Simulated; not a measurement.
Isoelectronic series with 4 electrons, all held in the configuration [He] 2s2, which need not be the ground one along the series. All-electron calculation, scalar-relativistic Kohn-Sham, SCAN, spin-unpolarised, spherical densities, finite nucleus; meta-GGA in the generalised Kohn-Sham scheme; Fermi nuclear charge, rms radius of each element as measured or else 0.836 A^(1/3) + 0.57 fm. Program: a radial shooting solver on a logarithmic mesh with Libxc functionals. Total energies (hartree) and mean radii <r> (bohr):

ion    E (hartree)       2s       1s
Au75+   -8480.5468  0.06834  0.01680
Tl77+   -8972.3078  0.06612  0.01626
Bi79+   -9483.2631  0.06399  0.01573
At81+  -10014.2568  0.06195  0.01523
Fr83+  -10565.7338  0.05998  0.01474
Ac85+  -11139.4152  0.05809  0.01428
Pa87+  -11735.7142  0.05626  0.01382
Np89+  -12355.8136  0.05450  0.01339
Bk93+  -13672.5852  0.05114  0.01255

Cost: 9 timed runs behind this took 0.04 s of wall time each, on one thread (processor not recorded).
